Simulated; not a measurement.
Gas-phase electronic energies from the program, PBE0-D4/def2-TZVP geometries. CCSD(T)/CBS adds triple-zeta CCSD(T) − MP2 to the extrapolated MP2 energy (def2 sets, frozen cores). This one scheme is used for every species. One conformer a species, not always the lowest.

`C=C([SiH3])BC` + `[NH2][AlH2]` → `C=C([SiH3])[NH][AlH2]` + `BC`  (substitution at a C–B bond)

`C=C([SiH3])BC`:

```xyz
14

C    -0.303    1.720   -1.142
C    -0.156    0.555   -0.491
Si   -0.884   -1.008   -1.208
B     0.629    0.571    0.849
C     0.874   -0.677    1.748
H    -0.834    1.812   -2.089
H     0.115    2.642   -0.740
H    -1.590   -0.702   -2.482
H    -1.850   -1.627   -0.259
H     0.180   -2.014   -1.479
H     1.044    1.640    1.218
H     0.632   -1.644    1.301
H     1.898   -0.707    2.132
H     0.243   -0.560    2.641
```

`[NH2][AlH2]`:

```xyz
6

N    -0.917    0.005   -0.198
Al    0.810   -0.004    0.175
H    -1.391    0.729   -0.712
H    -1.568   -0.714    0.073
H     1.683    1.215   -0.334
H     1.384   -1.230    0.996
```

`C=C([SiH3])[NH][AlH2]`:

```xyz
13

C     1.253    0.356   -1.547
C     0.418    0.110   -0.527
Si    0.460    1.296    0.930
N    -0.459   -0.970   -0.512
Al   -1.657   -1.525    0.693
H     1.924    1.203   -1.532
H     1.286   -0.286   -2.426
H     1.478    2.335    0.637
H     0.819    0.585    2.186
H    -0.866    1.939    1.133
H    -0.376   -1.524   -1.358
H    -1.821   -0.693    2.024
H    -2.457   -2.829    0.299
```

`BC`:

```xyz
7

B     0.411   -0.697   -0.343
C    -0.264    0.577    0.220
H     0.003   -1.221   -1.341
H     1.314   -1.226    0.242
H    -0.776    1.197   -0.518
H    -1.057    0.176    0.877
H     0.369    1.193    0.862
```

```tsv
level	ΔE (kJ/mol)
HF/def2-TZVPP	77.5
MP2/def2-TZVPP	76.3
```

Problem. What does CCSD(T)/CBS give? (Estimate.)

Solution. The program gave: +77.3 kJ/mol. The listed levels differ from it by 0.2, -1.0 kJ/mol.

Largest T1 diagnostic among the species: 0.013.

CCSD(T)/CBS has its own doubt, a few kJ/mol and more with outer-core shells, so smaller differences from it don't rank the levels.

Wall times of runs on species here (6 to 14 atoms): PBE0-D4/def2-TZVPP single point (4 runs), 1.3 to 6 s each on 2 to 4 threads; PBE0-D4/def2-TZVP relaxation (4 runs), 10 to 48 s each on 2 to 4 threads; PBE0-D4/def2-TZVP vibrational analysis (2 runs), 38 to 46 s each on 2 threads; CCSD(T)/def2-TZVPP single point (4 runs), 7 s to 6 min each on 2 to 4 threads. They ran on AMD EPYC 7R43 or Arm Neoverse N1 (where recorded). Some hosts were shared, and the program was a development build.
